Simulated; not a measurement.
Values are calculated unless marked as measured or tabulated.
Species: Th6+. Configuration: [Hg] 6p4. Code: a radial shooting solver on a logarithmic mesh with Libxc functionals. Model: non-relativistic Kohn-Sham, LDA (Slater exchange, Perdew-Wang correlation), spin-unpolarised, spherical densities, point nucleus; relativity is left out, which matters for an element this heavy.

Normalised radial functions P(r) = r R(r), r in bohr:

```
   r/bohr * 4f, o 5s, + 6p (the largest magnitude, 1.7, reaches the edge; | marks zero, & curves that meet)
 0.001787                             & o
 0.002403                             & o
 0.003205                             &  o
 0.004309                             &  o
 0.005747                             &   o
 0.007726                             *+  o
  0.01031                             *+  o
  0.01385                             *+ o
  0.01848                             *o+
  0.02484                            o* +
  0.03314                         o   *  +
  0.04455                       o     |*+
  0.05942                        o    |+*
  0.07989                            +o   *
   0.1066                         +   |      o *
   0.1433                          +  |        o     *
   0.1911                             +o                    *
   0.2569                   o         |    +                     *
   0.3426                  o          |   +                      *
   0.4606                           + |  o                *
   0.6144                     +       |           *      o
    0.826                        +    |    *               o
    1.102                             |*   +      o
    1.481                             *   o         +
    1.976                             *o           +
    2.656                             &      +
    3.543                             & +
    4.763                             &
```

4f: eigenvalue -426.44 eV, 0 radial nodes, <r> = 0.364 bohr, 90 % of the charge inside 0.563 bohr. 5s: eigenvalue -286.51 eV, 4 radial nodes at r = 0.0213, 0.0792, 0.196, 0.439 bohr, <r> = 0.784 bohr, 90 % of the charge inside 1.10 bohr. 6p: eigenvalue -78.035 eV, 4 radial nodes at r = 0.0674, 0.186, 0.425, 0.959 bohr, <r> = 1.78 bohr, 90 % of the charge inside 2.50 bohr.

Time and hardware: the run behind this needed 0.13 s of wall time on one thread (processor not recorded).
